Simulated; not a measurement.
Reaction (β-hydride elimination): `CO[Si](Cl)(Cl)N(C)C` → `CO[SiH](Cl)Cl` + `C=NC`

Program: an electronic-structure code. Geometries: PBE0-D4/def2-TZVP. ΔE: electronic, gas phase. CCSD(T)/CBS adds triple-zeta CCSD(T) − MP2 to the extrapolated MP2 energy (def2 sets, frozen cores). Functionals use def2-TZVPP. B3LYP here is the variant with VWN-RPA as its local correlation; programs differ in this. HSE06 is defined as in plane-wave codes. Each species was taken in one conformer, which may not be the lowest.

```tsv
level	ΔE (kcal/mol)	difference from CCSD(T)/CBS
LDA (SPW92)	52.4	9.0
PBE-D4	42.3	-1.1
revPBE-D4	42.2	-1.2
r2SCAN-D4	44.4	1.0
B97M-V	43.1	-0.3
PBE0-D4	46.2	2.8
B3LYP-D4	41.7	-1.7
r2SCANh-D4	45.5	2.1
r2SCAN0-D4	47.2	3.8
HSE06-D4	46.0	2.6
CAM-B3LYP-D4	44.2	0.8
ωB97X-V	45.0	1.6
ωB97M-V	44.4	1.0
B2PLYP	39.0	-4.4
PBE-QIDH	46.7	3.3
PBE	37.8	-5.6
revPBE	31.5	-11.9
BLYP	29.1	-14.3
r2SCAN	42.9	-0.5
PBE0	42.2	-1.2
B3LYP	34.7	-8.7
r2SCANh	44.0	0.6
r2SCAN0	45.6	2.2
HSE06	42.2	-1.2
CAM-B3LYP	40.0	-3.4
LC-ωPBE	45.1	1.7
HF/def2-SVP	37.6	-5.8
MP2/def2-SVP	44.3	0.9
CCSD/def2-SVP	40.9	-2.5
CCSD(T)/def2-SVP	40.6	-2.8
HF/def2-TZVPP	34.7	-8.7
MP2/def2-TZVPP	46.0	2.6
SCS-MP2/def2-TZVPP	41.9	-1.5
CCSD/def2-TZVPP	42.1	-1.3
CCSD(T)/def2-TZVPP	42.4	-1.0
HF/def2-QZVPP	34.6	-8.8
MP2/def2-QZVPP	46.5	3.1
SCS-MP2/def2-QZVPP	42.4	-1.0
MP2/CBS(def2)	47.0	3.6
CCSD/CBS(def2)	43.1	-0.3
CCSD(T)/CBS	43.4	0
```

Largest T1 diagnostic among the species: 0.011.

In def2-TZVPP, CCSD(T) changes the Hartree–Fock value by +7.8 kcal/mol (the triples alone add +0.4 kcal/mol) and MP2 changes it by +11.3 kcal/mol. From PBE to PBE0 (25 % exact exchange), in def2-TZVPP and without D4, ΔE moves by +4.4 kcal/mol.

CCSD(T)/CBS has its own doubt, a few kJ/mol and more with outer-core shells, so smaller differences from it don't rank the levels.

Wall-clock times of runs on species here (8 to 17 atoms): revPBE-D4/def2-TZVPP single point (3 runs), 1.4 to 5.5 s each on 2 to 4 threads, plus one NVIDIA H100 GPU for one of the runs; PBE0-D4/def2-TZVP vibrational analysis (2 runs), 58 s to 2.3 min each on 2 to 4 threads. The processor was Arm Neoverse V1 (where recorded). Some hosts and some GPUs were shared, so the times are rough. The program was a development build.
